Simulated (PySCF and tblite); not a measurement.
Results of a calculation; reference values are marked as such.
C5H4O2, numbered as in [O:1]=[CH:2][c:3]1[cH:4][cH:5][cH:6][o:7]1.

Level: PBE0-D3(BJ)/def2-TZVP//PBE0-D3(BJ)/def2-SVP, thermal terms from GFN2-xTB, symmetry numbers and mirror pairs counted. Conformers within 4 kcal/mol (GFN2-xTB free energy) were kept, 5 at most. GIAO shieldings: PBE0/pcSseg-1. Shifts are against TMS (¹H), TMS (¹³C) at the same level. Programs: PySCF with density fitting and tblite.

**Question.** What shifts does this protocol give at 298.15 K under fast conformational exchange?

**Answer.** ¹H: 9.70 (H2, 1H), 7.53 (H6, 1H), 7.37 (H4, 1H), 6.72 (H5, 1H) ppm. ¹³C: 180.0 (C2), 157.4 (C3), 151.1 (C6), 123.2 (C4), 118.0 (C5) ppm.

**Question.** How do the conformers differ?

**Answer.** Torsions listed: O1–C2–C3–O7.
| conformer | shape | weight % |
| --- | --- | --- |
| 1 | 180° | 69.4 |
| 2 | 1° | 30.6 |

| signal | 1 | 2 | average |
| --- | --- | --- | --- |
| H2 | 9.75 | 9.57 | 9.70 |
| H4 | 7.52 | 7.04 | 7.37 |
| H5 | 6.75 | 6.66 | 6.72 |
| H6 | 7.50 | 7.60 | 7.53 |
| C2 | 181.2 | 177.5 | 180.0 |
| C3 | 157.6 | 156.7 | 157.4 |
| C4 | 121.3 | 127.5 | 123.2 |
| C5 | 118.4 | 117.2 | 118.0 |
| C6 | 150.9 | 151.8 | 151.1 |

**Question.** Which signal moves most, for its nucleus, between 220 and 380 K through the change of populations alone?

**Answer.** H4: 7.40 ppm at 220 K, 7.38 ppm at 260 K, 7.37 ppm at 298.15 K, 7.36 ppm at 340 K, 7.35 ppm at 380 K.

Shifts are unscaled: against experiment ¹³C can be off by 15 ppm or more and ¹H by 0.8 ppm.

Cost: the calculation behind this (11 atoms in its input) took 46 s (wall time) on one thread of Arm Neoverse V2. The host was shared with other jobs, which can slow a run.
